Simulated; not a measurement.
The bohrium ion Bh3+, configuration [Xe] 4f14 5d10 5f14 6s1 6p6 6d5 (not the ground configuration). Calculated with a radial shooting solver on a logarithmic mesh with Libxc functionals: Dirac Kohn-Sham, PBE, spin-unpolarised, spherical densities, point nucleus; open shells fill j = l - 1/2 first.

Unscreened Slater integrals over Kohn-Sham orbitals (cm^-1). Large and small components are both included. Empty in this configuration: 7s1/2.

| integral | value |
|---|---|
| F0(6d5/2,6d5/2) | 103740 |
| F2(6d5/2,6d5/2) | 55765 |
| F4(6d5/2,6d5/2) | 37443 |
| F0(6d5/2,6d3/2) | 106460 |
| F2(6d5/2,6d3/2) | 57057 |
| G2(6d5/2,6d3/2) | 56825 |
| G4(6d5/2,6d3/2) | 38181 |
| F0(6d5/2,5f7/2) | 129040 |
| F2(6d5/2,5f7/2) | 38670 |
| F4(6d5/2,5f7/2) | 19373 |
| G1(6d5/2,5f7/2) | 14725 |
| G3(6d5/2,5f7/2) | 12703 |
| G5(6d5/2,5f7/2) | 10082 |
| F0(6d5/2,6p3/2) | 118170 |
| F2(6d5/2,6p3/2) | 58792 |
| G1(6d5/2,6p3/2) | 67244 |
| G3(6d5/2,6p3/2) | 42303 |
| F0(6d5/2,7s1/2) | 88843 |
| G2(6d5/2,7s1/2) | 33712 |
| F0(6d3/2,6d3/2) | 109470 |
| F2(6d3/2,6d3/2) | 58808 |
| F0(6d3/2,5f7/2) | 135310 |
| F2(6d3/2,5f7/2) | 42947 |
| G3(6d3/2,5f7/2) | 15188 |
| G5(6d3/2,5f7/2) | 11938 |
| F0(6d3/2,6p3/2) | 122660 |
| F2(6d3/2,6p3/2) | 62775 |
| G1(6d3/2,6p3/2) | 75029 |
| G3(6d3/2,6p3/2) | 47087 |
| F0(6d3/2,7s1/2) | 90256 |
| G2(6d3/2,7s1/2) | 30641 |
| F0(5f7/2,5f7/2) | 237830 |
| F2(5f7/2,5f7/2) | 120290 |
| F4(5f7/2,5f7/2) | 79670 |
| F6(5f7/2,5f7/2) | 58977 |
| F0(5f7/2,6p3/2) | 168760 |
| F2(5f7/2,6p3/2) | 67711 |
| G2(5f7/2,6p3/2) | 34067 |
| G4(5f7/2,6p3/2) | 26758 |
| F0(5f7/2,7s1/2) | 101870 |
| G3(5f7/2,7s1/2) | 5325.4 |
| F0(6p3/2,6p3/2) | 143830 |
| F2(6p3/2,6p3/2) | 78969 |
| F0(6p3/2,7s1/2) | 95931 |
| G1(6p3/2,7s1/2) | 14784 |
| F0(7s1/2,7s1/2) | 80649 |

Run time: the run behind this took 0.24 s on one thread (processor not recorded).
